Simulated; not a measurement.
Input (r2SCAN/def2-TZVPD):

Input:
```yaml
crystal:
  periodic: [false, false, false]
  atoms:
    - {symbol: Se, position_ang: [-0.21872388, -0.12695634, 0.22222286]}
    - {symbol: H, position_ang: [-0.59605512, -1.20668829, -0.73806274]}
    - {symbol: F, position_ang: [0.79757714, 0.72198944, -0.84885284]}
    - {symbol: H, position_ang: [0.85447295, -0.97470113, 0.82216094]}
basis:
  gaussian:
    orbitals: def2-TZVPD
hamiltonian:
  xc: {name: r2SCAN}
total_charge: 1
output: {forces: true}
```

Output:

```
WARN dft: RAYON_NUM_THREADS=1 ignored (pool sized by the plan → 1); use --threads N
Functional definition: r2SCAN
integrals: 0.04 GiB planned
722 factors; their error is unknown
mean field: 0.30 GiB planned
mean field evaluation 1: about -68078.0078 eV, gradient 8.7e1 eV
mean field evaluation 2: about -67848.7757 eV, gradient 2.6e2 eV
mean field evaluation 4: about -68088.9229 eV, gradient 1.0e1 eV
mean field evaluation 8: about -68089.1035 eV, gradient 9.3e-2 eV
mean field evaluation 16: about -68089.0897 eV, gradient 5.1e-5 eV
mean field -68089.08967767 eV, -2502.2278932118 hartree, gradient 5.1e-5 eV, S^2 0.000000; 0 other end points of the search recorded, 0 dependent functions left out
the calculation of the forces begins
reference -68089.08969039 eV, -2502.2278936791 hartree; 22, 22 occupied and 93, 93 virtual orbitals, 722 factors
Total energy: -68089.08969039 eV, -2502.2278936791 hartree
Atom 0 at    -0.218724    -0.126956     0.222223 Å, force     0.108202     0.098950    -0.115307 eV/Å
Atom 1 at    -0.596055    -1.206688    -0.738063 Å, force     0.035234     0.010618     0.028019 eV/Å
Atom 2 at     0.797577     0.721989    -0.848853 Å, force    -0.117210    -0.110356     0.125378 eV/Å
Atom 3 at     0.854473    -0.974701     0.822161 Å, force    -0.026226     0.000789    -0.038089 eV/Å
Dipole moment:    -0.182346    -0.525801     0.247706 e Å
```
